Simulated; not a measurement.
Coupled-cluster diagnostics for WS2(OMe)2 (C2H6O2S2W).

Geometry of the singlet (PBE-D4/def2-SVP):

```xyz
13

C    -1.6140   -0.6626   -2.4181
C     2.1608    0.9089    1.8423
O    -0.6692   -0.2415   -1.4575
O     1.3308    0.5197    0.7688
S    -0.5513   -2.1524    1.2231
S    -1.8685    1.0711    1.3214
W    -0.3660   -0.1690    0.3870
H    -1.8234   -1.7482   -2.3062
H    -1.1991   -0.4742   -3.4301
H    -2.5624   -0.0950   -2.3025
H     1.6586    1.6844    2.4601
H     3.1027    1.3261    1.4293
H     2.4010    0.0328    2.4824
```

In the def2 sets W takes a core potential; there is no spin–orbit coupling. Correlated methods freeze 14 core orbitals; core or outer-core shells of W are correlated, in sets that lack core-valence functions. No other spin state of charge 0 was run. Another isomer (singlet) lies 0.28 eV lower at PBE0-D4/def2-TZVP; other spin states weren't run for this one.

**Question.** Estimate the CCSD(T) correlation energy, the shares of MP2 and (T), T1 and the reference's ⟨S²⟩ for: charge 0, singlet, own geometry in def2-SVP; and the rough time on 4 threads of Arm Neoverse V1 on a shared host.

**Answer.** 
| state | basis | correlation (eV) | MP2 share (%) | (T) share (%) | T1 | ⟨S²⟩ (pure) | wall time |
| --- | --- | --- | --- | --- | --- | --- | --- |
| charge 0, singlet, own geometry | def2-SVP | -37.112 | 96.3 | 4.7 | 0.021 | 0.00 (0.00) | 73 s |
Customary marks for T1 are 0.02 (closed shells), 0.045 (open shells) and about 0.05 (3d metals). T1 exceeds 0.02 in 1 of 1 rows and 0.045 in 0; the higher it lies, the less the single-reference result can be trusted.
